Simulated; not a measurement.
Computed order of ionisation of roentgenium. At each step one electron was removed from each of the four highest sub-shells of the ion before, moves of one valence electron (up to charge 6) and the configuration listed by NIST were tried, and the lowest configuration was kept. All-electron calculation, Dirac Kohn-Sham, PBE, spin-unpolarised, spherical densities, finite nucleus; Fermi nuclear charge, rms radius of each element as measured or else 0.836 A^(1/3) + 0.57 fm. Program: a radial shooting solver on a logarithmic mesh with Libxc functionals. Sub-shells are occupied by j as written (lower j first in brackets).

species        lowest configuration found  margin to the next tried (eV)  IE (eV)
Rg       [Rn] 5f14 6d(3/2: 4, 5/2: 5) 7s2                          2.775   11.078
Rg+      [Rn] 5f14 6d(3/2: 4, 5/2: 4) 7s2                          1.797   21.488
Rg2+     [Rn] 5f14 6d(3/2: 4, 5/2: 3) 7s2                          0.590   31.809
Rg3+         [Rn] 5f14 6d(3/2: 4, 5/2: 4)                          0.308   42.134
Rg4+         [Rn] 5f14 6d(3/2: 4, 5/2: 3)                          1.809   54.847
Rg5+         [Rn] 5f14 6d(3/2: 4, 5/2: 2)                          3.435   68.218
Rg6+         [Rn] 5f14 6d(3/2: 4, 5/2: 1)                          4.093   82.172
Rg7+         [Rn] 5f14 6d(3/2: 4, 5/2: 0)                          4.360   101.29
Rg8+         [Rn] 5f14 6d(3/2: 3, 5/2: 0)                         46.359   116.81
Rg9+         [Rn] 5f14 6d(3/2: 2, 5/2: 0)                         47.389   132.80
Rg10+        [Rn] 5f14 6d(3/2: 1, 5/2: 0)                         48.420   149.20
Rg11+                           [Rn] 5f14                         49.450   216.46
Rg12+        [Hg] 5f14 6p(1/2: 2, 3/2: 3)                         25.266   235.85
Rg13+        [Hg] 5f14 6p(1/2: 2, 3/2: 2)                         27.872   255.53

Spin polarisation and multiplet splitting are left out, so open shells lie too high by an amount that depends on their filling.

Cost: 15 timed runs behind this took 0.22 to 0.26 s of wall time each (median 0.23 s), on one thread (processor not recorded).
